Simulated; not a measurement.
The same path of CH5AlN2O (10 atoms, charge 0, multiplicity 1) was run twice with different band settings. Lost on the way: O3–H7. Made: N1–H7.

All numbers below come from RKS B3LYP-D4/def2-SVP.

Relaxed end points:

```xyz
10
Properties=species:S:1:pos:R:3
N 0.343 -0.713 1.586
C 0.254 -0.902 0.330
O 0.492 -2.137 -0.176
N -0.065 -0.009 -0.688
Al -0.472 1.748 -0.634
H 0.144 0.251 1.856
H 0.705 -2.694 0.590
H -0.051 -0.478 -1.592
H -0.493 2.477 0.764
H -0.776 2.406 -2.035
```

```xyz
10
Properties=species:S:1:pos:R:3
N 0.422 -0.876 1.254
C 0.284 -1.156 -0.082
O 0.491 -2.263 -0.543
N -0.086 -0.068 -0.887
Al -0.433 1.669 -0.565
H 0.109 -0.007 1.667
H 0.593 -1.664 1.864
H -0.131 -0.405 -1.848
H -0.391 2.136 0.946
H -0.774 2.582 -1.804
```

Common settings: spring 5.0 eV/Å²; optimiser quadratic models (default); start path through a guess of the saddle point; force threshold 0.03 eV/Å; iteration limit 60; end points relaxed.

| run | movable images | climbing image |
| --- | --- | --- |
| 1 | 7 | yes |
| 2 | 4 | no |

What does each run give, and how far can it be trusted?

Run 1: converged after 15 iterations, highest image 1.241 eV above the first end. A vibrational analysis at the climbing image gives one clearly imaginary mode, 1888i cm⁻¹: a first-order saddle point.
Run 2: converged after 15 iterations, highest image 0.969 eV above the first end. Neighbouring images differ by up to 1.2 eV, so the band resolves the path poorly. No image climbed, so the highest image needn't sit at the top of the path.
The orbitals stay closed-shell, which can raise the energy where a bond breaks towards radicals; this wasn't checked here.

Wall times: B3LYP-D4/def2-SVP relaxation (2 runs, 10 atoms), 13 to 23 s each; B3LYP-D4/def2-SVP vibrational analysis, 49 s; B3LYP-D4/def2-SVP path search (2 runs, 10 atoms), 74 s to 2.1 min each. They ran on 2 threads of Intel Xeon 6975P-C (Granite Rapids). Launch command: `dft run input.yaml --threads 2 --pin off --max-ram 3072MiB --backend cpu --events-out ev --progress --plain --runs-dir out`. The times give a sense of scale, and aren't a controlled comparison. The hosts were shared with other jobs. The program was a development build.
